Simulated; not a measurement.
A set of 12 reactions (group exchange), with CCSD(T)/CBS values in kJ/mol:

```
                                                                                reaction     ΔE
                                                 `CCCBO` + `FC(S)S` → `OBC(F)S` + `CCCS`  -17.9
                                 `CC#CC#CC` + `BC(O)[SiH3]` → `BC(O)[SiH2]C` + `C#CC#CC`  -22.9
                                   `CCCCNC` + `[SiH3]C1BO1` → `CC1([SiH3])BO1` + `CCCCN`  -36.7
   `O[C](F)(F)[GeH3]` + `N[SiH2][SiH2][SiH3]` → `[SiH3][SiH2][SiH2][GeH3]` + `NC(O)(F)F`  -12.1
            `F[Si](F)(Cl)[NH][GeH2][Cl]` + `C=C` → `C=C[Si](F)(F)Cl` + `[NH2][GeH2][Cl]`   67.1
                   `FC(F)(F)[SiH2]Cl` + `O=C/C=C\O` → `O=C(/C=C/O)C(F)(F)F` + `[SiH3]Cl`   28.1
                     `C=C(F)C[SiH3]` + `[SiH3][GeH3]` → `[SiH3][SiH2][GeH3]` + `C=C(C)F`  -16.0
`CN([SiH2]F)[SiH2]Cl` + `[CH2]1[AlH][Zn]1` → `[CH3][Al]1[CH2][Zn]1` + `F[SiH2]N[SiH2]Cl`  -87.7
                             `C[S][SbH][CH3]` + `CC(C)=O` → `[CH3][SbH][C](C)=O` + `CSC`   93.8
      `CC[SiH](O)F` + `[NH2][GeH]1[BH][O]1` → `[CH3][Ge]1([NH2])[BH][O]1` + `C[SiH](O)F`  -53.3
                                                    `COBCl` + `CBF` → `CB(F)BCl` + CH₃OH  173.7
                               `FCNC[SiH3]` + `O[SiH](F)S` → `O[SiH]([SiH3])S` + `FCNCF`  205.0
```

Calculated with an electronic-structure code (gas phase, PBE0-D4/def2-TZVP geometries, no zero-point term in ΔE). CBS: MP2 limit from def2 TZ/QZ plus the TZ coupled-cluster correction, frozen cores. This one scheme is used for every species. Double bonds are as drawn, so ΔE can hold a change between cis and trans. DFT in def2-TZVPP. B3LYP here is the variant with VWN-RPA as its local correlation; programs differ in this. def2 core potentials past Kr. For Ge, Sb outer-core shells are correlated without core-valence functions, which leaves a few kJ/mol of doubt a bond. Scalar relativity is left out up to krypton. Each species was taken in one conformer, which may not be the lowest.

Give the mean, mean absolute and largest difference (level minus CCSD(T)/CBS, kJ/mol) for: r2SCAN-D4, B3LYP-D4, ωB97X-V, B2PLYP, PBE, PBE0, HF/def2-TZVPP, MP2/def2-TZVPP, SCS-MP2/def2-TZVPP, MP2/def2-QZVPP, SCS-MP2/def2-QZVPP, HF/CBS(def2), MP2/CBS(def2), CCSD/CBS(def2). (An estimate is asked.)

The program gave:
```tsv
level	mean	mean absolute	largest
r2SCAN-D4	-1.7	4.4	-12.1
B3LYP-D4	0.4	4.0	-14.3
ωB97X-V	-0.7	3.5	-13.7
B2PLYP	0.8	3.4	7.2
PBE	-4.2	9.9	-32.6
PBE0	-3.4	7.2	-23.6
HF/def2-TZVPP	2.4	8.0	-27.2
MP2/def2-TZVPP	1.1	3.4	9.0
SCS-MP2/def2-TZVPP	1.7	3.6	-9.4
MP2/def2-QZVPP	1.9	3.7	12.5
SCS-MP2/def2-QZVPP	2.4	3.5	9.0
HF/CBS(def2)	3.4	8.3	-26.6
MP2/CBS(def2)	2.1	4.2	13.2
CCSD/CBS(def2)	0.4	1.4	-4.7
```

The largest T1 diagnostic in the set is 0.020, for `[CH2]1[AlH][Zn]1` (customary mark 0.02).

CCSD(T)/CBS is a level of theory with its own doubt, and the functionals carry their triple-zeta basis error, so these figures describe this set and don't rank the functionals.

Wall-clock times of runs on species here (5 to 19 atoms): PBE0-D4/def2-TZVPP single point (48 runs), 0.5 to 9 s each on 2 to 8 threads, plus one NVIDIA H100 GPU for 4 of the runs; r2SCAN-D4/def2-TZVPP single point (48 runs), 1.1 to 8 s each on 2 to 8 threads, plus one NVIDIA H100 GPU for 4 of the runs; wB97X-V/def2-TZVPP single point (48 runs), 1.5 to 12 s each on 2 to 8 threads, plus one NVIDIA H100 GPU for 4 of the runs; MP2/def2-QZVPP single point (42 runs), 4.1 to 56 s each on 2 to 8 threads, plus one NVIDIA H100 GPU for 4 of the runs; PBE0-D4/def2-TZVP relaxation (48 runs), 2.9 s to 5.4 min each on 2 to 8 threads, plus one NVIDIA H100 GPU for 4 of the runs; PBE0-D4/def2-TZVP vibrational analysis (33 runs), 12 s to 6.8 min each on 2 to 8 threads, plus one NVIDIA H100 GPU for one of the runs. They ran on various AMD EPYC, Arm Neoverse and Intel Xeon processors (where recorded). Some hosts and some GPUs were shared, and the program was a development build.
